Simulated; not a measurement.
Consider the ligand exchange at a Ge–C bond: `NC[CH2][GeH3]` + `SS` → `S[S][GeH3]` + `CCN`.

Calculated with an electronic-structure code (gas phase, PBE0-D4/def2-TZVP geometries, no zero-point term in ΔE). CBS: MP2 limit from def2 TZ/QZ plus the TZ coupled-cluster correction, frozen cores. This one scheme is used for every species. DFT in def2-TZVPP. B3LYP here is the variant with VWN-RPA as its local correlation; programs differ in this. For Ge outer-core shells are correlated without core-valence functions, which leaves a few kJ/mol of doubt a bond. Scalar relativity is left out up to krypton. Each species was taken in one conformer, which may not be the lowest.

Problem. Is it downhill or uphill in electronic energy at CCSD(T)/CBS, and by how much? (Best estimate.)

Solution. The program gave: Downhill: ΔE = -14.8 kcal/mol.

Problem. What do these levels give: PBE-D4, B3LYP-D4, B2PLYP, PBE, r2SCAN, PBE0, B3LYP, CCSD/def2-TZVPP, HF/def2-QZVPP, SCS-MP2/def2-QZVPP, HF/CBS(def2), MP2/CBS(def2)? (Estimate.)

Solution. The calculation gave: PBE-D4 -16.5, B3LYP-D4 -16.6, B2PLYP -16.1, PBE -16.5, r2SCAN -16.6, PBE0 -16.3, B3LYP -16.4, CCSD/def2-TZVPP -14.4, HF/def2-QZVPP -16.8, SCS-MP2/def2-QZVPP -15.2, HF/CBS(def2) -16.8, MP2/CBS(def2) -15.4 kcal/mol.

Largest T1 diagnostic among the species: 0.012.

In def2-TZVPP, CCSD(T) changes the Hartree–Fock value by +2.3 kcal/mol (the triples alone add −0.2 kcal/mol) and MP2 changes it by +1.7 kcal/mol.

Wall times of runs on species here (4 to 13 atoms): PBE-D4/def2-TZVPP single point (4 runs), 0.65 to 10 s each; B3LYP-D4/def2-TZVPP single point (4 runs), 0.85 to 17 s each; MP2/def2-QZVPP single point (3 runs), 8.5 to 55 s each; CCSD(T)/def2-TZVPP single point (4 runs), 2.1 s to 3.4 min each. They ran on 2 to 4 threads of Arm Neoverse V2 or Intel Xeon at 2.5 GHz (where recorded). Some hosts were shared with other jobs. The program was a development build.
